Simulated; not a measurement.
Two isomers of C2H5NOSi: A = `C=C1O[SiH]1N`, B = `NC1=C[SiH2]O1`.

Isolated molecules relaxed with PBE0-D4/def2-TZVP; ΔE leaves out vibrations. CCSD(T)/CBS is the MP2 limit (def2-TZVPP, def2-QZVPP) plus CCSD(T) − MP2 in def2-TZVPP, frozen cores. Functionals use def2-TZVPP. B3LYP here is the variant with VWN-RPA as its local correlation; programs differ in this. Each species was taken in one conformer, which may not be the lowest.

Which isomer does CCSD(T)/CBS put lower? Give the gap. (Estimate.)

The program gave: A, by 1.3 kcal/mol.

Give E(B) − E(A) in kcal/mol with LDA (SPW92), MP2/def2-TZVPP, HF/def2-TZVPP, r2SCAN-D4, CCSD/def2-TZVPP, B3LYP-D4, B3LYP. (Estimate.)

Computed: LDA (SPW92) -3.7, MP2/def2-TZVPP 0.2, HF/def2-TZVPP -3.7, r2SCAN-D4 0.1, CCSD/def2-TZVPP 0.1, B3LYP-D4 1.3, B3LYP 1.7. The order is the other way round with LDA (SPW92), HF/def2-TZVPP.

Does the order hold for the free energy at 298.15 K (harmonic terms from PBE0-D4)? (An estimate is asked.)

The program gave: Yes: G(B) − G(A) = +1.9 kcal/mol, for one conformer each.

Largest T1 diagnostic: 0.014.

Leaving LDA and LC-ωPBE aside and taking each functional with its dispersion term where it has one, the values, not all of them listed here, spread over 6.7 kcal/mol, from PBE-QIDH to BLYP-D4. LDA lies −3.9 kcal/mol from PBE without D4. At CCSD(T), def2-SVP lies −7.0 kcal/mol from the extrapolated value and def2-TZVPP −0.7 kcal/mol.

Wall times of runs on species here (10 atoms): BLYP-D4/def2-TZVPP single point (2 runs), 1.5 to 2.1 s each; B3LYP-D4/def2-TZVPP single point (2 runs), 3.1 to 3.7 s each; MP2/def2-QZVPP single point (2 runs), 14 to 22 s each; PBE0-D4/def2-TZVP vibrational analysis (2 runs), 91 s to 2.3 min each. They ran on 4 threads of Arm Neoverse V2 or virtual AMD Turin. The hosts were shared, and the program was a development build.
